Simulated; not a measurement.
Exchange energies: the exact (Fock) value of the Kohn-Sham orbitals and density-functional approximations, as 100 (|E| - |E exact|)/|E exact|, negative where the magnitude is too small. Species: Cn [Rn] 5f14 6d10 7s2; Cs [Xe] 6s1. All-electron calculation, non-relativistic Kohn-Sham, exchange-only B88, spin-polarised, spherical densities, point nucleus. Program: a radial shooting solver on a logarithmic mesh with Libxc functionals. Every spin shell is full or empty, so the densities are truly spherical. Functionals are evaluated on that one density, not self-consistently.

functional	Cn	Cs
exact (hartree)	-595.205	-184.005
LDA	-3.28	-4.69
B88	+0.02	+0.01
PBE	-0.35	-0.43
PBEsol	-1.59	-2.21
revPBE	-0.29	-0.31
SOGGA	-1.60	-2.22
G96	+0.45	+0.35
EV93	-0.61	-0.38
APBE	+0.15	+0.28
TPSS	-0.52	-0.33
revTPSS	-0.90	-0.94
MS2	-0.71	-0.62
MVS	0.00	+0.05

Timing: of two timed runs behind this, the shorter took 0.41 s of wall time and the longer 0.63 s, on one thread (processor not recorded).
